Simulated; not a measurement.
```yaml
crystal:
  periodic: [false, false, false]
  atoms:
    - {symbol: C, position_ang: [-0.724996, 1.044685, -0.407000]}
    - {symbol: Sn, position_ang: [0.050529, -0.304050, 1.071328]}
    - {symbol: C, position_ang: [1.700629, -1.262940, 0.130695]}
    - {symbol: N, position_ang: [2.643478, -1.731165, -0.343004]}
    - {symbol: H, position_ang: [0.044790, 1.764526, -0.679099]}
    - {symbol: H, position_ang: [-1.596696, 1.563986, -0.012202]}
    - {symbol: H, position_ang: [-1.005552, 0.456591, -1.282204]}
    - {symbol: H, position_ang: [-1.020082, -1.588732, 1.465685]}
basis:
  gaussian: {orbitals: def2-mTZVPP}
total_charge: -3
hamiltonian: {xc: {name: revPBE}, dispersion: d4}
scf: {lower_state_search: off}
```

```sh
$ dft run in.yaml --threads 4 --pin off --events-out ev --progress --plain --max-ram 10444MiB
```

Output, abridged:

```
Functional definition: revPBE
1131 factors; their error is unknown
mean field evaluation 1: about -9438.7061 eV, gradient 4.7e1 eV
mean field evaluation 2: about -9353.0016 eV, gradient 1.6e2 eV
mean field evaluation 4: about -9446.2538 eV, gradient 2.3e1 eV
mean field evaluation 8: about -9447.6255 eV, gradient 2.9e-1 eV
mean field evaluation 16: about -9447.6103 eV, gradient 8.1e-3 eV
mean field -9447.61032017 eV, -347.1932754460 hartree, gradient 4.8e-6 eV, S^2 0.000000; 0 other end points of the search recorded, 0 dependent functions left out
reference -9447.61036816 eV, -347.1932772096 hartree; 24, 24 occupied and 94, 94 virtual orbitals, 1131 factors
Total energy: -9448.41317678 eV, -347.2227798821 hartree
Checks for a lower state left out: stability, starts, cluster_reference, orbital_swaps, neighbouring_geometries, increment
```

Question: What is wrong with this run?

Answer: The charge is far from anything that the molecule holds. The calculation finished and met its thresholds. The result belongs to that input, not to the molecule as meant.
